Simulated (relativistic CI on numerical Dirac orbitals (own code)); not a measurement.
## Calculated levels, Mt6+

Calculated at this level of theory: Dirac-Coulomb-Breit CI, separate exchange-only KLI orbitals for each configuration, QED by a radiative potential, unscaled Slater integrals (own radial code, finite nucleus).

Configurations in the expansion (outside the closed core [Xe] 4f14 5d10 5f14 6s2): 6p⁶6d³, 6p⁶6d²7s, 6p⁶6d²6f, 6p⁶6d²7p, 6p⁶6d7s7p, 6p⁵6d⁴, 6p⁶6d²6g, 6p⁶6d²7d, 6p⁶6d²8s, 6p⁶6d²8p, 6p⁶6d6f7s, 6p⁶6d²7f, 6p⁶6d7s², 6p⁶6f7s², 6p⁶7s²7p, 6p⁶6g7s², 6p⁶7s²7d, 6p⁶6d6f², 6p⁶6f²7s, 6p⁶6f³, 6p⁶6f²7p, 6p⁶6f²6g, 6p⁶6f²7d, 6p⁶6d7p², 6p⁶7s7p², 6p⁶6f7p², 6p⁶7p³, 6p⁶6g7p², 6p⁶7p²7d, 6p⁶6d5g², 6p⁶5g²7s, 6p⁶5g²6f, 6p⁶5g²7p, 6p⁶5g²6g, 6p⁶5g²7d. Double excitations out of closed p, d and f shells are left out; levels of such configurations are missing from the list, as are those of other unlisted configurations, and high levels can miss mixing partners. These lack a partner that the ground configuration has and come out too high: 6p⁶6d²8s, 6p⁶6d²8p, 6p⁶6d²7f.

The lowest level is 6p⁶6d³ ⁴F3/2, with 62 % of that term; Hund's rules for 6p⁶6d³ give ⁴F with J = 3/2, in agreement.

```
No.  Configuration  Term     J  E (cm⁻¹)    %  Lifetime (s)    jj configuration (%)
  1         6p⁶6d³    ⁴F   3/2       0.0   62                          6d3/2^3 (90)
  2         6p⁶6d³    ⁴F   5/2   16425.8   89      7.60e-03      6d3/2^2 6d5/2 (96)
  3         6p⁶6d³    ⁴P   3/2   22393.5   37      8.23e-03      6d3/2^2 6d5/2 (91)
  4         6p⁶6d³    ⁴F   7/2   24364.2   59      8.49e-02      6d3/2^2 6d5/2 (81)
  5         6p⁶6d³    ⁴P   1/2   25957.5   53      2.22e-02      6d3/2^2 6d5/2 (97)
  6         6p⁶6d³    ²G   9/2   26979.9   43      5.00e+00      6d3/2^2 6d5/2 (92)
  7         6p⁶6d³    ⁴P   5/2   41643.0   69      1.22e-02      6d3/2^2 6d5/2 (60)
  8         6p⁶6d³    ²G   7/2   42192.1   56      3.15e-03      6d3/2 6d5/2^2 (87)
  9         6p⁶6d³    ⁴F   9/2   45431.6   52      5.41e-03      6d3/2 6d5/2^2 (84)
 10         6p⁶6d³    ⁴P   3/2   48003.7   45      2.28e-03      6d3/2 6d5/2^2 (93)
 11         6p⁶6d³    ²P   1/2   48031.9   48      4.30e-03      6d3/2 6d5/2^2 (94)
 12         6p⁶6d³    ²H  11/2   55257.7  100      1.11e-02     6d3/2 6d5/2^2 (100)
 13         6p⁶6d³    ²D   5/2   55809.5   67      6.56e-03      6d3/2 6d5/2^2 (69)
 14         6p⁶6d³    ²F   5/2   57199.9   53      5.39e-03      6d3/2 6d5/2^2 (64)
 15         6p⁶6d³    ²F   7/2   61492.7   85      7.72e-03      6d3/2 6d5/2^2 (89)
 16      6d²(3F)7s    ⁴F   3/2   64561.0   77      3.51e-03         6d3/2^2 7s (79)
 17         6p⁶6d³    ²P   3/2   67665.0   37      2.57e-03            6d5/2^3 (50)
 18         6p⁶6d³    ²G   9/2   69016.0   54      2.34e-03            6d5/2^3 (90)
 19      6d²(3F)7s    ⁴F   5/2   71827.4   68      2.03e-03         6d3/2^2 7s (65)
 20      6d²(3P)7s    ⁴P   1/2   85288.6   82      9.87e-04         6d3/2^2 7s (79)
 21         6p⁶6d³    ²D   3/2   85949.3   89      2.22e-03      6d3/2 6d5/2^2 (60)
 22      6d²(3F)7s    ⁴F   7/2   86571.9   94      1.49e-03     6d3/2 6d5/2 7s (94)
 23         6p⁶6d³    ²D   5/2   89296.1   62      1.39e-03            6d5/2^3 (67)
 24      6d²(3P)7s    ⁴P   5/2   93927.1   32      1.03e-03     6d3/2 6d5/2 7s (82)
 25      6d²(3P)7s    ⁴P   3/2   96562.5   88      1.04e-03     6d3/2 6d5/2 7s (97)
 26      6d²(3F)7s    ⁴F   9/2   97660.7   74      1.43e-03     6d3/2 6d5/2 7s (69)
 27      6d²(3F)7s    ²F   5/2  103317.1   49      7.22e-04     6d3/2 6d5/2 7s (79)
 28      6d²(1D)7s    ²D   3/2  106812.3   56      8.07e-04     6d3/2 6d5/2 7s (73)
 29      6d²(1G)7s    ²G   7/2  108828.6   67      9.73e-04     6d3/2 6d5/2 7s (96)
 30      6d²(3P)7s    ²P   1/2  116560.2   76      6.76e-04     6d3/2 6d5/2 7s (79)
 31      6d²(1G)7s    ²G   9/2  119336.3   72      8.47e-04         6d5/2^2 7s (70)
 32      6d²(1D)7s    ²D   5/2  123855.3   53      7.02e-04         6d5/2^2 7s (93)
 33      6d²(3F)7s    ²F   7/2  127981.7   63      5.60e-04         6d5/2^2 7s (93)
 34      6d²(3P)7s    ²P   3/2  136337.0   69      5.50e-04         6d5/2^2 7s (72)
 35      6d²(3F)7p   ⁴G°   5/2  143036.1   55      4.67e-10      6d3/2^2 7p1/2 (97)
 36      6d²(1S)7s    ²S   1/2  148967.8   78      4.66e-04         6d5/2^2 7s (93)
 37      6d²(3F)7p   ²D°   3/2  153193.9   39      1.55e-10      6d3/2^2 7p1/2 (93)
 38       6p⁶6d7s²    ²D   3/2  155075.9   88      2.35e-05              6d3/2 (88)
 39      6d²(3P)7p   ⁴D°   1/2  165815.2   46      1.61e-10      6d3/2^2 7p1/2 (92)
 40      6d²(3F)7p   ⁴G°   7/2  169343.6   61      2.63e-10  6d3/2 6d5/2 7p1/2 (98)
 41      6d²(3F)7p   ⁴F°   5/2  170930.6   34      1.87e-10  6d3/2 6d5/2 7p1/2 (97)
 42      6d²(1D)7p   ²D°   3/2  177421.8   30      1.84e-10  6d3/2 6d5/2 7p1/2 (93)
 43       6p⁶6d7s²    ²D   5/2  178395.5   95      2.88e-05              6d5/2 (95)
 44      6d²(3P)7p   ⁴P°   1/2  180210.6   43      1.65e-10  6d3/2 6d5/2 7p1/2 (98)
 45      6d²(3F)7p   ²G°   9/2  180745.3   35      2.14e-10  6d3/2 6d5/2 7p1/2 (89)
```

Energies count from the lowest computed level; ° marks odd parity; lifetimes are radiative, by E1, M1, E2 decay to levels of this space only. Percentages are summed over parent terms; the parents shown are those of the largest component, closed shells are left out there. Filled j subshells are mostly left out of the jj labels.

The mean weight of the leading LS term, summed over parents, in these 45 levels is 62 %, and that of the leading jj configuration (from the same eigenvectors) 85 %, so jj coupling describes them better and the LS labels are nominal.

At this charge configurations can still be misplaced by up to about 7 % of their energy. Terms inside the open d or f shell come out 10 to 20 % too wide with unscaled integrals. Levels and lines within the n = 5 or 6 shells can be off by up to 10 % or somewhat more, and those that change n by about 2 %, since core polarisation is missing.

LS names give the leading component of a level, which can be under half, so a name can repeat, a term be missing and a line seem to break the LS rules.

Cost: the calculation behind this took 9.9 s (wall time) on one thread of Intel Xeon Platinum 8259CL (Skylake/Cascade Lake). The host was shared with other jobs.
